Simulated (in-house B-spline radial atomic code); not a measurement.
**Ga²⁺: [Ar] 3d10 4s(1 up, 0 down)**

All numbers are computed (non-relativistic HSE06, spin-polarised, spherical fractional occupations; point nucleus) with a B-spline radial code for spherical atoms, not measured.

Z_r = [3n² - l(l+1)]/(2<r>); Z_e = n√(-2ε); the last column is Slater's effective charge. Values are occupation-weighted means over spin.

```csv
shell,electrons,ε (eV),<r> (bohr),Z_r,Z_e,Slater
1s,2,-10166,0.04942,30.35,27.33,30.70
2s,2,-1271.6,0.2213,27.12,19.34,26.85
2p,6,-1127.5,0.1922,26.02,18.21,26.85
3s,2,-171.02,0.6619,20.39,10.64,19.75
3p,6,-123.77,0.6838,18.28,9.05,19.75
3d,10,-42.756,0.7904,13.28,5.32,9.85
4s,1,-26.862,2.111,11.37,5.62,5.70
```

The least bound orbital is 4s up at -26.86 eV, and it is also the most diffuse (<r> = 2.111 bohr).

Cost: the run behind this took 0.22 s on one thread (processor not recorded).
